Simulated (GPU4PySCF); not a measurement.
Cu(MeCN)4 (C8H12CuN4), SMILES CC#[N]->[Cu+](<-[N]#CC)(<-[N]#CC)<-[N]#CC, charge +1, multiplicity 1. Atoms are numbered in the order given.

```xyz
25

Cu     0.0017     0.0006     0.0006
C      2.8716    -1.2603    -3.3590
C      1.9697    -0.8633    -2.3026
N      1.2542    -0.5484    -1.4643
H      2.7367    -0.6111    -4.2254
H      2.6688    -2.2917    -3.6515
H      3.9037    -1.1841    -3.0135
C      2.1083    -0.4217     4.0620
C      1.4465    -0.2884     2.7848
N      0.9211    -0.1827     1.7716
H      2.5025     0.5453     4.3781
H      2.9316    -1.1329     3.9806
H      1.4003    -0.7801     4.8108
C     -1.2660     4.3722    -0.6285
C     -0.8672     2.9979    -0.4306
N     -0.5508     1.9074    -0.2737
H     -1.0614     4.6733    -1.6571
H     -0.7102     5.0210     0.0501
H     -2.3335     4.4806    -0.4310
C     -3.7206    -2.6927    -0.0775
C     -2.5500    -1.8465    -0.0519
N     -1.6212    -1.1751    -0.0317
H     -4.5875    -2.1373     0.2837
H     -3.5631    -3.5630     0.5613
H     -3.9127    -3.0290    -1.0975
```
Charge +1, spin multiplicity 1.

The structure is a stationary point at PBE0-D3(BJ)/def2-TZVP. The multiplicity is an assumed one; other spin states were not compared. The isomer is the one that the SMILES or the coordinates give; other isomers of the formula were not compared.

Calculation: GPU4PySCF with B3LYP/def2-TZVPD.

Mulliken values depend strongly on the basis, most of all with diffuse functions as here. Atomic charges (e):

```tsv
atom	meta-Löwdin	IAO	Mulliken
Cu1	___	0.76	-0.66
C2	-0.35	-0.46	-0.92
C3	___	0.22	0.49
N4	___	-0.31	-0.04
H5	0.17	0.20	0.29
H6	0.17	0.20	0.29
H7	0.17	0.20	0.29
C8	-0.35	-0.46	-0.92
C9	___	0.22	0.49
N10	___	-0.31	-0.04
H11	0.17	0.20	0.29
H12	0.17	0.20	0.29
H13	0.17	0.20	0.29
C14	-0.35	-0.46	-0.92
C15	___	0.22	0.48
N16	___	-0.31	-0.04
H17	0.17	0.20	0.29
H18	0.17	0.20	0.29
H19	0.17	0.20	0.29
C20	-0.35	-0.46	-0.92
C21	___	0.22	0.49
N22	___	-0.31	-0.04
H23	0.17	0.20	0.30
H24	0.17	0.20	0.30
H25	0.17	0.20	0.30
```

Task: Fill in the missing entries. (The exact figures need the calculation; the answer reports its results.)

Result: 
- Cu1, meta-Löwdin: 0.74
- C3, meta-Löwdin: 0.19
- N4, meta-Löwdin: -0.28
- C9, meta-Löwdin: 0.19
- N10, meta-Löwdin: -0.28
- C15, meta-Löwdin: 0.19
- N16, meta-Löwdin: -0.28
- C21, meta-Löwdin: 0.19
- N22, meta-Löwdin: -0.28
